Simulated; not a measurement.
All-electron atom: the sulfur ion S5+ in [Ne] 3s1.

Method: scalar-relativistic Kohn-Sham, r2SCAN, spin-polarised, spherical densities, finite nucleus; open shells are filled with parallel spins first; meta-GGA in the generalised Kohn-Sham scheme; Fermi nuclear charge, rms radius 3.2611 fm; computed with a radial shooting solver on a logarithmic mesh with Libxc functionals.

Energy parts (hartree):
| part | energy |
|---|---|
| total | -392.31842 |
| kinetic | 393.97875 |
| electron-nucleus | -902.18341 |
| Hartree | 139.52373 |
| exchange-correlation | -23.63748 |

Orbitals (lengths in bohr, moments of r in powers of bohr):
orbital  occ.  eigenvalue (hartree)      <r>
1s up       1             -91.98305  0.09684
1s down     1             -91.97176  0.09685
2s up       1             -10.88818   0.4742
2s down     1             -10.87717   0.4744
2p up       3              -8.79435   0.4375
2p down     3              -8.77892   0.4369
3s up       1              -3.01992    1.416
3p up       0              -2.51679    1.494

The highest occupied level is 3s up at -82.176 eV. Summed over all electrons, <r^2> = 4.260 bohr^2, which gives a Langevin (diamagnetic) susceptibility term of -3.37 x 10^-6 cm^3/mol. The electron density at the nucleus is 2950 e/bohr^3 (large components only). The spin density at the nucleus is 15.76 e/bohr^3 (1s 0.37, 2s 0.26, 3s 15.14). Spin moment in Bohr magnetons: 1. The density falls to 0.001 e/bohr^3 at r = 2.53 bohr. For comparison, the ionisation energy in NIST's Atomic Spectra Database is 88.053 eV (measured). In exact Kohn-Sham theory the highest level is minus the ionisation energy, but local and semilocal functionals leave it too shallow, through self-interaction and a potential that decays too fast; potentials with the right tail come closer.

Timing: the run behind this took 0.09 s of wall time on one thread (processor not recorded).
